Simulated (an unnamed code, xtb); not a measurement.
GFN2-xTB against B3LYP (VWN5)-D3(BJ) for C3H2S3 (SMILES S=c1sccs1), multiplicity 1. Each level is taken at its own relaxed geometries (xtb for GFN2-xTB; the unnamed code for the rest; where no basis is named, def2-TZVP; DFT functionals carry a dispersion term only where D3 is named).

The structure compared is the lowest at B3LYP (VWN5)-D3(BJ) among those that both levels reach and that pass the checks made (modes over 15 cm⁻¹, clear bonding, no singlet with degenerate open orbitals and, where defined, T1 under 0.022 for singlets or 0.03 for open shells and <S²> within 0.1 of the pure value). Its geometry at B3LYP (VWN5)-D3(BJ):

```xyz
8

S      3.1328     0.2099     0.4220
C      1.5143     0.1015     0.2040
S      0.6660    -1.3884    -0.1576
C     -0.9349    -0.7251    -0.2402
C     -1.0518     0.5919    -0.0274
S      0.4130     1.4607     0.3029
H     -1.7572    -1.3916    -0.4565
H     -1.9821     1.1410    -0.0471
```
Charge 0, spin multiplicity 1.

```json
[
 {"quantity": "lost C–H; formed S–H (bonds: 1 C–C, 1 C–H, 5 C–S, 1 H–S) (Cs) above S=c1sccs1 (C2v) (kcal/mol)", "GFN2-xTB": "47.9", "B3LYP (VWN5)-D3(BJ)": "47.2", "GFN2-xTB − B3LYP (VWN5)-D3(BJ)": "+0.7"},
 {"quantity": "mean C–C bond (Å)", "GFN2-xTB": "1.335", "B3LYP (VWN5)-D3(BJ)": "1.339", "GFN2-xTB − B3LYP (VWN5)-D3(BJ)": "-0.004"},
 {"quantity": "mean C–H bond (Å)", "GFN2-xTB": "1.074", "B3LYP (VWN5)-D3(BJ)": "1.080", "GFN2-xTB − B3LYP (VWN5)-D3(BJ)": "-0.006"},
 {"quantity": "shortest S–C bond (Å)", "GFN2-xTB": "1.627", "B3LYP (VWN5)-D3(BJ)": "1.637", "GFN2-xTB − B3LYP (VWN5)-D3(BJ)": "-0.009"},
 {"quantity": "longest S–C bond (Å)", "GFN2-xTB": "1.755", "B3LYP (VWN5)-D3(BJ)": "1.752", "GFN2-xTB − B3LYP (VWN5)-D3(BJ)": "+0.003"},
 {"quantity": "highest mode (cm⁻¹)", "GFN2-xTB": "3141", "B3LYP (VWN5)-D3(BJ)": "3225", "GFN2-xTB − B3LYP (VWN5)-D3(BJ)": "-84"},
 {"quantity": "harmonic zero-point energy (kcal/mol)", "GFN2-xTB": "25.15", "B3LYP (VWN5)-D3(BJ)": "26.14", "GFN2-xTB − B3LYP (VWN5)-D3(BJ)": "-0.99"}
]
```

Energy differences are electronic, without zero-point terms. The ab initio and DFT runs are restricted. Only some starts were tried; other isomers or loose complexes may lie lower. Modes are matched by rank, not by symmetry. 

B3LYP (VWN5)-D3(BJ) is itself an approximate functional, so these are differences between two approximations. Differences are taken before rounding.
Bonds are judged by distance (1.2 times the sum of covalent radii, 1.32 for bridging hydrogen, 1.5 where pieces are held stiffly; atoms across a flat four-ring of two O, N, S or halogen bridges, and doubly bridged s-block atoms, are not joined).
